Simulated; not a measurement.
Values are calculated unless marked as measured or tabulated.
The indium ion In4+, configuration [Kr] 4d9.

Level of theory: Dirac Kohn-Sham, exchange-only B88, spin-unpolarised, spherical densities, point nucleus; open shells fill j = l - 1/2 first (a radial shooting solver on a logarithmic mesh with Libxc functionals).

Energy parts (eV):
part                   energy
total             -159934.302
kinetic            168129.075
electron-nucleus  -386060.360
Hartree             62261.744
exchange            -4264.762

Orbitals (lengths in bohr, moments of r in powers of bohr):
orbital  occ.  eigenvalue (eV)      <r^4>      <r>
1s1/2       2        -27789.50  3.717e-06  0.02971
2s1/2       2        -4200.542  0.0006499   0.1281
2p1/2       2        -3920.803  0.0004203   0.1084
2p3/2       4        -3709.810  0.0004908   0.1137
3s1/2       2        -835.4886    0.02953   0.3484
3p1/2       2        -722.6085    0.02883   0.3394
3p3/2       4        -684.4924    0.03258   0.3505
3d3/2       4        -484.7697    0.02834   0.3222
3d5/2       6        -476.9576    0.02945   0.3257
4s1/2       2        -166.2501     0.9637   0.8435
4p1/2       2        -129.1535      1.278   0.8929
4p3/2       4        -122.3566      1.452   0.9218
4d3/2       4         -64.2678      3.583    1.105
4d5/2       5         -63.3200      3.743    1.118

The highest occupied level is 4d5/2 at -63.320 eV. The density falls to 0.001 e/bohr^3 at r = 2.82 bohr.

Time and hardware: the calculation behind this took 0.15 s of wall time on one thread (processor not recorded).
